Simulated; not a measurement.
Results at the PBE0-D4/def2-TZVP geometry: HOMO–LUMO gap (B3LYP/def2-TZVPP) 6.48 eV; LUMO energy (B3LYP/def2-TZVPP) -0.26 eV; size of the dipole moment (B3LYP/def2-TZVPP) 1.95 D.

Task: Which molecule gave them?
A. `CC=C=C(C)F`
B. `[CH3][Ga]([SiH3])[GeH]([CH3])[SiH3]`
C. `F[SiH]1[CH2][AlH][S]1`
D. `CC1=C(F)CC1`

Result: A. The others give `[CH3][Ga]([SiH3])[GeH]([CH3])[SiH3]`: 4.31, -2.22, 1.67; `CC1=C(F)CC1`: 7.24, 0.74, 1.53; `F[SiH]1[CH2][AlH][S]1`: 6.02, -1.58, 2.58.

B3LYP here is the variant with VWN-RPA as its local correlation; programs differ in this.

Wall-clock time of a run on species here: PBE0-D4/def2-TZVP vibrational analysis, 2 min. It ran on 4 threads (processor not recorded). Development build of the program.
